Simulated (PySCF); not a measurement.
# Structure from NMR data

Molecular formula: C$_{6}$H$_{7}$OP. Simulated spectra:

1H NMR (300 MHz, computed): δ 9.39 (m, 1H), 7.61 (m, 1H), 7.55 (m, 1H), 6.88 (m, 1H), 2.55 (m, 3H).

13C{1H} NMR (computed): δ 201.1 (CH), 151.5 (CH), 148.3 (CH), 134.5 (C), 117.8 (CH), 25.8 (CH3).

[PySCF: σ from GIAO-PBE0/pcSseg-1; geometry from GFN2-xTB; in vacuum; averaged over atoms made equivalent by symmetry, fast rotation or ring inversion; one computed conformer; non-relativistic]

Chemical shifts δ = σref − σ; 1H (σref 31.72), 13C (σref 186.93) against TMS, all at this level.

**Question.** Choose the structure that fits.
A. C/C=P\c1ccco1
B. C=Cc1coc(C)p1
C. c1cpc(C2CC2)o1
D. C/C=P/c1ccoc1

**Answer.** D. 

- 6 carbon signals for 6 carbons: no two carbons are equivalent.
- Carbon types of the structure: 1 × C, 4 × CH, 1 × CH3, which accounts for all hydrogens.
- δC 201.1: carbon double-bonded to a heavier main-group atom.
- δC 151.5, 148.3: aromatic CH next to the ring oxygen.
- δC 134.5: substituted aromatic carbon.
- δC 117.8: aromatic CH.
- δH 9.39: hydrogen on a carbon double-bonded to a heavier main-group atom.

The others: C=Cc1coc(C)p1 has carbons computed at 206.3, 152.0, 151.8, 136.7, 122.1, 22.2, with a different DEPT pattern; c1cpc(C2CC2)o1 would give 5 carbon signals, not 6; C/C=P\c1ccco1 has carbons computed at 183.9, 168.2, 149.8, 131.3, 117.9, 24.6.

Splittings by 31P in the carbon and heteronuclear signals aren't shown, as no couplings were computed. Shifts are as computed. Against solution values, carbons near 30 ppm lie about +3 ppm off and those near 130 ppm about +5 ppm. Of 1211 compounds with measured shifts, 218 miss one by over three times the rms of a fit or turn the order of signals round; such compounds aren't used in these exercises. No couplings were computed; multiplicities are counted from neighbouring protons, with m where these are inequivalent, close in shift, in a saturated or five-membered ring or joined by F or P, and br s for small geminal =CH2 splittings.

Cost: 4 timed runs behind this (PBE0/pcSseg-1 NMR shielding; inputs of 15 atoms) needed 24 to 72 s of wall time each, on one thread (processor not recorded).
